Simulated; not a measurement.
Species: U XCI. Configuration: [He]. Calculated with a radial shooting solver on a logarithmic mesh with Libxc functionals: scalar-relativistic Kohn-Sham, PBEsol, spin-polarised, spherical densities, finite nucleus; Fermi nuclear charge, rms radius 5.8571 fm.

Normalised radial functions P(r) = r R(r), r in bohr:

| r | 1s |
|---|---|
| 0.001227 | 3.4725 |
| 0.001417 | 3.7991 |
| 0.00165 | 4.1645 |
| 0.001905 | 4.5282 |
| 0.0022 | 4.9056 |
| 0.002562 | 5.3136 |
| 0.002958 | 5.7026 |
| 0.003417 | 6.0856 |
| 0.003977 | 6.4718 |
| 0.004593 | 6.8072 |
| 0.005305 | 7.0976 |
| 0.006176 | 7.3367 |
| 0.007132 | 7.4801 |
| 0.008237 | 7.5238 |
| 0.009589 | 7.4426 |
| 0.01107 | 7.2304 |
| 0.01289 | 6.8545 |
| 0.01489 | 6.3553 |
| 0.0172 | 5.7285 |
| 0.02002 | 4.9550 |
| 0.02312 | 4.1542 |
| 0.0267 | 3.3337 |
| 0.03108 | 2.5013 |
| 0.0359 | 1.7938 |
| 0.04146 | 1.2019 |
| 0.04826 | 0.7231 |
| 0.05574 | 0.4068 |

1s: eigenvalue -129416 eV, 0 radial nodes, <r> = 0.0136 bohr, 90 % of the charge inside 0.0252 bohr.

Timing: the run behind this took 0.04 s of wall time on one thread (processor not recorded).
